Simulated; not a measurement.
Start from `[NH2][Zn][OH]` and change one atom or group to get `[NH2][Zn][SH]`.

PBE0-D4/def2-TZVP geometries, multiplicity 1. Each molecule was computed in one conformer, which needn't be the lowest.

Scalar relativity is left out up to krypton.

```
                                            property  `[NH2][Zn][OH]`
                   LUMO energy (PBE/def2-TZVPP) / eV            -1.51
      size of the dipole moment (PBE/def2-TZVPP) / D             2.34
                 LUMO energy (B3LYP/def2-TZVPP) / eV            -1.02
vertical ionisation energy (CCSD(T)/def2-TZVPP) / eV             9.53
                   HOMO energy (PBE/def2-TZVPP) / eV            -5.74
      zero-point energy (PBE0-D4/def2-TZVP) / kJ/mol             99.1
```

Task: Give the same properties after the change, and the shifts. (Best estimate.)

Result: The calculation gave: 
```json
{"property": "LUMO energy (PBE/def2-TZVPP) / eV", "`[NH2][Zn][SH]`": "-1.44", "shift": "0.07"}
{"property": "size of the dipole moment (PBE/def2-TZVPP) / D", "`[NH2][Zn][SH]`": "2.00", "shift": "-0.34"}
{"property": "LUMO energy (B3LYP/def2-TZVPP) / eV", "`[NH2][Zn][SH]`": "-0.94", "shift": "0.08"}
{"property": "vertical ionisation energy (CCSD(T)/def2-TZVPP) / eV", "`[NH2][Zn][SH]`": "9.38", "shift": "-0.15"}
{"property": "HOMO energy (PBE/def2-TZVPP) / eV", "`[NH2][Zn][SH]`": "-5.76", "shift": "-0.02"}
{"property": "zero-point energy (PBE0-D4/def2-TZVP) / kJ/mol", "`[NH2][Zn][SH]`": "88.5", "shift": "-10.6"}
```

Dipoles are sizes alone; their direction can turn.

B3LYP here is the variant with VWN-RPA as its local correlation; programs differ in this.

Wall times of runs on species here (6 atoms): PBE0-D4/def2-TZVPP single point (2 runs), 1.4 to 2.3 s each; PBE0-D4/def2-TZVP relaxation (2 runs), 11 to 23 s each; PBE0-D4/def2-TZVP vibrational analysis (2 runs), 34 to 65 s each. They ran on 4 threads of Arm Neoverse V2 (where recorded). Some hosts were shared with other jobs. The program was a development build.
